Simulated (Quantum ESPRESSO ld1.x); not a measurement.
Values are calculated unless marked as measured or tabulated.
Cf46+, configuration [Kr] 4d10 4f4 5f2 (not the ground configuration). Level of theory: Dirac Kohn-Sham, HCTH/120, spin-unpolarised, spherical densities, point nucleus; open shells fill j = l - 1/2 first (ld1.x of Quantum ESPRESSO 7.5).

Radial electron density D(r) = 4 pi r^2 rho(r):

```
   r/bohr * D(r) (the largest magnitude, 192, reaches the edge; | marks zero)
 0.001634 |                *
 0.001857 |                  *
  0.00211 |                     *
 0.002418 |                        *
 0.002748 |                           *
 0.003123 |                              *
 0.003549 |                                 *
 0.004034 |                                    *
 0.004585 |                                      *
 0.005211 |                                         *
 0.005923 |                                           *
 0.006785 |                                            *
 0.007712 |                                            *
 0.008765 |                                            *
 0.009962 |                                           *
  0.01132 |                                          *
  0.01287 |                                        *
  0.01463 |                                       *
  0.01662 |                                      *
  0.01904 |                                       *
  0.02165 |                                         *
   0.0246 |                                             *
  0.02796 |                                                *
  0.03178 |                                                    *
  0.03612 |                                                      *
  0.04105 |                                                      *
  0.04666 |                                                    *
  0.05345 |                                                *
  0.06075 |                                             *
  0.06905 |                                            *
  0.07848 |                                              *
  0.08919 |                                                 *
   0.1014 |                                                    *
   0.1152 |                                                   *
   0.1309 |                                              *
     0.15 |                                     *
   0.1705 |                              *
   0.1938 |                          *
   0.2203 |                           *
   0.2503 |                             *
   0.2845 |                            *
   0.3234 |                        *
   0.3675 |                 *
   0.4211 |         *
   0.4786 |     *
   0.5439 |  *
   0.6182 | *
   0.7026 |*
   0.7985 *
   0.9076 *
    1.032 *
    1.182 *
    1.343 *
    1.527 *
```

D(r) has 4 maxima, at r = 0.00777, 0.0385, 0.106, 0.263 bohr, and minima at 0.0165, 0.0680, 0.200 bohr, inside which lie 2.11, 10.89, 30.04 electrons.

The run behind this needed 0.8 s of wall time on one thread of Intel Xeon at 2.6 GHz. The host was shared, so the time is rough.
